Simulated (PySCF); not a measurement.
# What builds the second ionisation energy along the noble gases

Calculated with PySCF 2.14 from differences of total energies of unrestricted determinants, without spin-orbit coupling. Each column adds one step, in eV (sums use unrounded values): valence MP2, valence CCSD, valence triples, then the next inner shell at CCSD(T) (Ne 1s, Ar 2s 2p, Kr 3s 3p 3d, Xe 4s 4p 4d, Rn 5s 5p 5d). References (NIST) marked * lie between the lowest fine-structure levels; the others compare directly ((s) semi-empirical, (t) theoretical).

| element | UHF | + MP2 | + CCSD | + (T) | + inner shell | sum | reference |
| --- | --- | --- | --- | --- | --- | --- | --- |
| Ne [He] 2s2 2p5 → [He] 2s2 2p4 (def2-TZVPPD, non-relativistic) | 39.287 | 1.449 | -0.065 | 0.025 | 0.010 | 40.706 | 40.963 * |
| Kr [Ar] 3d10 4s2 4p5 → [Ar] 3d10 4s2 4p4 (def2-TZVPPD, non-relativistic) | 23.234 | 0.817 | 0.003 | 0.029 | 0.026 | 24.109 | 24.360 * |
| Xe [Kr] 4d10 5s2 5p5 → [Kr] 4d10 5s2 5p4 (def2-TZVPPD with the def2 core potential (28 electrons), ECP) | 20.073 | 0.697 | 0.020 | 0.027 | 0.087 | 20.904 | 20.975 (s) * |
| Rn [Xe] 4f14 5d10 6s2 6p5 → [Xe] 4f14 5d10 6s2 6p4 (def2-TZVPPD with the def2 core potential (60 electrons), ECP) | 18.839 | 0.670 | 0.036 | 0.027 | 0.094 | 19.666 | 18.99 ± 0.06 (t) * |

**Question.** Estimate the missing row, Ar [Ne] 3s2 3p5 → [Ne] 3s2 3p4 (def2-TZVPPD, non-relativistic).

**Answer.** The calculation gives UHF 26.362; + MP2 0.975; + CCSD -0.035; + (T) 0.034; + inner shell 0.013; sum 27.350. The reference value is 27.630 *.

What remains against the references is mostly basis incompleteness and, for starred values, spin-orbit coupling.

These are valence bases, so the inner-shell step is incomplete.
